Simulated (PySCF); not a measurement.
## Identify the compound

The spectra below were simulated for a compound C5H12Si3.

$^{1}$H NMR (400 MHz, computed): δ 5.17 (m, 1H), 5.02 (m, 1H), 4.85 (m, 1H), 4.25 (s, 3H), 2.09 (m, 1H), 0.83 (m, 1H), 0.40 (d, 3H), 0.35 (m, 1H).

$^{13}$C{$^{1}$H} NMR (computed): δ 119.3 (C), 75.4 (C), 11.0 (CH), 0.1 (CH3), -3.7 (CH2).

Theory: geometry from GFN2-xTB, GIAO PBE0/pcSseg-1 shieldings, in PySCF 2.14.0 with density-fitted response routines (one computed conformer, no solvent, rapidly exchanging positions averaged, non-relativistic).

Scale: $^{1}$H, $^{13}$C against TMS (reference shieldings calculated alike).

Question: Choose the structure that fits.
A. C#C[SiH2][Si@@H]1C[SiH2][C@H]1C
B. C[Si@@H]1C[SiH2][C@H]1C#C[SiH3]
C. C=C1C=CC[Si@@H]([SiH3])[SiH2]1
D. CC#C[Si@H]1[SiH2][C@H](C)[SiH2]1
E. C#CC([SiH3])([SiH3])[SiH2]C=C

Answer: B. 

- The formula gives 3 degrees of unsaturation (1 ring in the answer).
- 5 carbon signals for 5 carbons: no two carbons are equivalent.
- Carbon types of the structure: 2 × C, 1 × CH, 1 × CH2, 1 × CH3, leaving 6 H on heteroatoms.
- δC 119.3, 75.4: alkyne carbon.
- δC 11.0: propargylic sp3 CH bonded to 2 Si; an electropositive neighbour leaves it electron-rich and shielded.
- δC -3.7: sp3 CH2 bonded to 2 Si; an electropositive neighbour leaves it electron-rich and shielded.
- δH 0.83, 0.35: hydrogen on an sp3 CH2 bonded to 2 Si; an electropositive neighbour shields it, as in TMS itself.
- δH 0.40: hydrogen on a methyl carbon bonded to Si; an electropositive neighbour shields it, as in TMS itself.

The others: C#C[SiH2][Si@@H]1C[SiH2][C@H]1C would give 10 signals for carbon-bound and other non-exchanging H, not 8; C#CC([SiH3])([SiH3])[SiH2]C=C would give 6 signals for carbon-bound and other non-exchanging H, not 8; C=C1C=CC[Si@@H]([SiH3])[SiH2]1 would give 10 signals for carbon-bound and other non-exchanging H, not 8; CC#C[Si@H]1[SiH2][C@H](C)[SiH2]1 would give 6 signals for carbon-bound and other non-exchanging H, not 8.

Shifts are as computed. Against solution values, carbons near 30 ppm lie about +3 ppm off and those near 130 ppm about +5 ppm. Of 1309 compounds with measured shifts, 239 miss one by over three times the rms of a fit or turn the order of signals round; such compounds aren't used in these exercises. Multiplicities follow the n + 1 count of equivalent neighbours, as no J values were calculated; m marks all less simple cases, F and P coupling included.

Cost: 5 timed runs behind this (PBE0/pcSseg-1 NMR shielding; inputs of 20 atoms) took 82 s to 1.7 min of wall time each (median 83 s), on one thread of Arm Neoverse N1. The hosts were shared, so the times are rough.
